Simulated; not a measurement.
The same path of CHF$_{2}$NSi (6 atoms, charge 0, multiplicity 1) was run twice with different band settings. Lost on the way: C2–Si3, Si3–H6. Made: C2–H6.

The calculation used an electronic-structure code, RKS B3LYP-D4/cc-pVDZ.

Relaxed end points:

```xyz
6
Properties=species:S:1:pos:R:3
N 0.367 -2.329 0.731
C 0.196 -1.234 0.380
Si -0.076 0.528 -0.120
F -1.430 0.573 -1.023
F 1.183 0.968 -1.052
H -0.199 1.430 1.038
```

```xyz
6
Properties=species:S:1:pos:R:3
N 0.438 -2.510 1.432
C 0.003 -1.546 0.959
Si -0.216 2.162 -1.299
F -1.040 1.055 -0.350
F 1.259 1.421 -1.304
H -0.402 -0.646 0.517
```

Common settings: spring 5.0 eV/Å²; optimiser quadratic models (default); start path through a guess of the saddle point; force threshold 0.05 eV/Å; iteration limit 60; end points relaxed.

| run | movable images | climbing image |
| --- | --- | --- |
| 1 | 5 | yes |
| 2 | 3 | no |

Q: What does each run give, and how far can it be trusted?

A: Run 1: converged after 23 iterations, highest image 3.633 eV above the first end. Neighbouring images differ by up to 3.0 eV, so the band resolves the path poorly. A vibrational analysis at the climbing image gives one clearly imaginary mode, 1141i cm⁻¹: a first-order saddle point.
Run 2: converged after 31 iterations, highest image 2.185 eV above the first end. Neighbouring images differ by up to 2.2 eV, so the band resolves the path poorly. No image climbed, so the highest image needn't sit at the top of the path. A band with more images between the same ends climbed to 3.63 eV, so this one has probably stepped over the top. So few images can step over the top or miss a turn of the path.
The orbitals stay closed-shell, which can raise the energy where a bond breaks towards radicals; this wasn't checked here.

Wall-clock times: B3LYP-D4/cc-pVDZ vibrational analysis, 70 s; B3LYP-D4/cc-pVDZ relaxation (2 runs, 6 atoms), 19 s to 2 min each; B3LYP-D4/cc-pVDZ path search (2 runs, 6 atoms), 4.4 to 5.5 min each. They ran on one thread of Arm Neoverse V1. Launch command: `dft run input.yaml --threads 1 --pin off --max-ram 2048MiB --backend cpu --events-out ev --progress --plain --runs-dir out`. Each time covers all that its run computed. The hosts were shared, and the program was a development build.
